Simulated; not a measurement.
All-electron atom: Db3.75+ in [Rn] 5f14 6d(up 1, down 0.25) (fractional occupations, a model configuration).

Calculated with a radial shooting solver on a logarithmic mesh with Libxc functionals: scalar-relativistic Kohn-Sham, PBE, spin-polarised, spherical densities, point nucleus.

Energy parts (eV):
total: -1075312.16
kinetic: 1366723.86
electron-nucleus: -2812483.78
Hartree: 386862.67
exchange-correlation: -16414.91

Orbitals (lengths in bohr, moments of r in powers of bohr; <r^-3> diverges for s and p1/2):
| orbital | occ. | eigenvalue (eV) | <r^4> | <r> | <r^2> | <r^-3> |
|---|---|---|---|---|---|---|
| 1s up | 1 | -162413.8 | 9.180e-08 | 0.01100 | 0.0001741 | - |
| 1s down | 1 | -162413.8 | 9.180e-08 | 0.01100 | 0.0001741 | - |
| 2s up | 1 | -32083.84 | 0.00001169 | 0.04617 | 0.002557 | - |
| 2s down | 1 | -32083.82 | 0.00001169 | 0.04617 | 0.002557 | - |
| 2p up | 3 | -25035.59 | 0.00001276 | 0.04521 | 0.002515 | 85550 |
| 2p down | 3 | -25035.58 | 0.00001276 | 0.04521 | 0.002515 | 85550 |
| 3s up | 1 | -8457.052 | 0.0004134 | 0.1199 | 0.01651 | - |
| 3s down | 1 | -8457.049 | 0.0004134 | 0.1199 | 0.01651 | - |
| 3p up | 3 | -6559.462 | 0.0005657 | 0.1279 | 0.01901 | 21900 |
| 3p down | 3 | -6559.458 | 0.0005657 | 0.1279 | 0.01901 | 21900 |
| 3d up | 5 | -5269.108 | 0.0004479 | 0.1173 | 0.01607 | 2102 |
| 3d down | 5 | -5269.098 | 0.0004479 | 0.1173 | 0.01607 | 2102 |
| 4s up | 1 | -2345.796 | 0.007867 | 0.2566 | 0.07432 | - |
| 4s down | 1 | -2345.783 | 0.007867 | 0.2566 | 0.07432 | - |
| 4p up | 3 | -1731.173 | 0.01204 | 0.2835 | 0.09125 | 6164 |
| 4p down | 3 | -1731.161 | 0.01204 | 0.2835 | 0.09125 | 6164 |
| 4d up | 5 | -1239.345 | 0.01469 | 0.2927 | 0.09842 | 552.5 |
| 4d down | 5 | -1239.331 | 0.01469 | 0.2927 | 0.09842 | 552.5 |
| 4f up | 7 | -758.4045 | 0.01414 | 0.2806 | 0.09106 | 128.8 |
| 4f down | 7 | -758.3914 | 0.01414 | 0.2806 | 0.09106 | 128.8 |
| 5s up | 1 | -590.2628 | 0.1216 | 0.5143 | 0.2957 | - |
| 5s down | 1 | -590.2298 | 0.1216 | 0.5143 | 0.2957 | - |
| 5p up | 3 | -390.5346 | 0.2153 | 0.5895 | 0.3900 | 1660 |
| 5p down | 3 | -390.5084 | 0.2153 | 0.5895 | 0.3900 | 1660 |
| 5d up | 5 | -217.7851 | 0.3972 | 0.6747 | 0.5165 | 127.2 |
| 5d down | 5 | -217.7602 | 0.3968 | 0.6747 | 0.5163 | 127.2 |
| 5f up | 7 | -60.0171 | 1.679 | 0.8936 | 0.9491 | 18.10 |
| 5f down | 7 | -59.9075 | 1.654 | 0.8914 | 0.9437 | 18.16 |
| 6s up | 1 | -120.9946 | 2.631 | 1.104 | 1.360 | - |
| 6s down | 1 | -120.7825 | 2.612 | 1.103 | 1.356 | - |
| 6p up | 3 | -72.9838 | 6.809 | 1.388 | 2.158 | 274.6 |
| 6p down | 3 | -72.5463 | 6.750 | 1.385 | 2.148 | 277.0 |
| 6d up | 1 | -35.6183 | 30.56 | 1.979 | 4.439 | 11.88 |
| 6d down | 0.25 | -35.0030 | 30.67 | 1.980 | 4.444 | 11.93 |

The highest occupied level is 6d down at -35.003 eV. Summed over all electrons, <r^2> = 45.81 bohr^2, which gives a Langevin (diamagnetic) susceptibility term of -36.3 x 10^-6 cm^3/mol.

The calculation behind this needed 0.53 s (wall time) on one thread (processor not recorded).
